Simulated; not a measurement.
Coulomb parameter of the 5f shell of the uranium ion U2+ in the model configuration [Rn] 5f2.5 7s1.5, as a second difference U = [E(n + 0.5) + E(n - 0.5) - 2 E(n)] / (0.5)^2 with all orbitals relaxed. "Bare": the charge of the atom changes with n. "Screened": the 7s shell takes up the change at fixed total charge, which measures U(5f,5f) + U(7s,7s) - 2 U(5f,7s). All-electron calculation, scalar-relativistic Kohn-Sham, PBEsol, spin-unpolarised, spherical densities, finite nucleus; Fermi nuclear charge, rms radius 5.8571 fm. Program: a radial shooting solver on a logarithmic mesh with Libxc functionals.

| case | configuration | E - E(n) (eV) |
|---|---|---|
| start | [Rn] 5f2.5 7s1.5 | 0.000 |
| bare +0.5 | [Rn] 5f3 7s1.5 | -8.663 |
| bare -0.5 | [Rn] 5f2 7s1.5 | 11.864 |
| screened +0.5 | [Rn] 5f3 7s1 | -1.555 |
| screened -0.5 | [Rn] 5f2 7s2 | 2.434 |

U(bare) = 12.805 eV, U(screened by 7s) = 3.515 eV, against the Slater integral F0(5f,5f) = 17.828 eV with frozen orbitals.

Timing: 5 timed runs behind this took 0.23 s of wall time each, on one thread (processor not recorded).
